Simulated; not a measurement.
C2H4O2Si, SMILES `O=C1C[SiH]1O`. Total charge 0; spin multiplicity 1.

Cartesian coordinates in Å:
```
O 1.418 1.793 0.483
C 0.692 0.844 0.545
C 0.889 -0.631 0.371
Si -0.880 -0.028 0.046
O -1.590 0.160 -1.413
H 0.754 -1.176 1.313
H 1.732 -1.006 -0.207
H -1.889 -0.610 0.953
H -1.126 0.654 -2.091
```

What are the harmonic wavenumbers in cm⁻¹ at PBE0-D4/def2-TZVP (finite differences of forces, unscaled)? (Estimate.)

The program gave: 109, 213, 278, 348, 422, 427, 574, 635, 714, 742, 869, 902, 955, 962, 1040, 1358, 1841, 2262, 3054, 3164, 3916.

Is this a minimum?

Yes, all 21 modes are real.

Give the ideal-gas thermochemistry at 298.15 K and 1 bar (rigid rotor, harmonic oscillator; point group C1, symmetry number 1).

Zero-point energy 148.2 kJ/mol; H(298) − E = 167.1 kJ/mol; entropy 323.5 J/(mol·K), of which translation 164.7, rotation 109.3, vibration 49.5; G(298) − E = 70.6 kJ/mol.

And at 400, 500, 600, 800 and 1000 K?


```json
{"T (K)": "400", "H − E (kJ/mol)": "178.3", "S (J/mol/K)": "355.6", "G − E (kJ/mol)": "36.0"}
{"T (K)": "500", "H − E (kJ/mol)": "190.8", "S (J/mol/K)": "383.6", "G − E (kJ/mol)": "-1.0"}
{"T (K)": "600", "H − E (kJ/mol)": "204.6", "S (J/mol/K)": "408.7", "G − E (kJ/mol)": "-40.6"}
{"T (K)": "800", "H − E (kJ/mol)": "234.7", "S (J/mol/K)": "451.9", "G − E (kJ/mol)": "-126.8"}
{"T (K)": "1000", "H − E (kJ/mol)": "267.4", "S (J/mol/K)": "488.3", "G − E (kJ/mol)": "-220.9"}
```

Rotational constants (cm⁻¹)?

0.2782, 0.09534, 0.08099.

Wall times of runs on this molecule (9 atoms): PBE0-D4/def2-TZVP relaxation, 55 s; PBE0-D4/def2-TZVP vibrational analysis, 2.9 min. They ran on 2 threads of Arm Neoverse V1. The hosts were shared, so the times are rough. The program was a development build.
